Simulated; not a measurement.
Values are calculated unless marked as measured or tabulated.
Correlation energies from several functionals, in hartree. Species: Lr35+ [Xe] 4f14; Rf2+ [Rn] 5f14 7s2; Yb [Xe] 4f14 6s2; As3+ [Ar] 3d10 4s2; Xe3+ [Kr] 4d10 5s2 5p3. Code: a radial shooting solver on a logarithmic mesh with Libxc functionals. Model: non-relativistic Kohn-Sham, r2SCAN, spin-polarised, spherical densities, point nucleus; meta-GGA in the generalised Kohn-Sham scheme. Every spin shell is full or empty, so the densities are truly spherical. Functionals are evaluated on that one density, not self-consistently.

functional    Lr35+     Rf2+       Yb     As3+     Xe3+
PW92        -8.3555  -11.119  -7.1103  -2.8172  -5.0067
VWN5        -8.3848  -11.162  -7.1399  -2.8305  -5.0289
Wigner      -3.7722  -5.5503  -3.7649  -1.6101  -2.6781
Chachiyo    -8.2963  -11.010  -7.0283  -2.7772  -4.9418
LYP         -3.9779  -5.7068  -3.7353  -1.4966  -2.6252
TPSS        -4.5942  -6.6928  -4.1304  -1.4820  -2.7885
revTPSS     -4.6180  -6.7401  -4.1703  -1.5033  -2.8195
r2SCAN      -4.6381  -6.7666  -4.2132  -1.4988  -2.7981
B95         -6.1567  -8.3973  -5.1158  -1.7984  -3.4284
Tao-Mo      -4.5034  -6.5774  -4.0306  -1.4135  -2.6961

Timing: 5 timed runs behind this needed 0.15 to 0.31 s of wall time each (median 0.21 s), on one thread (processor not recorded).
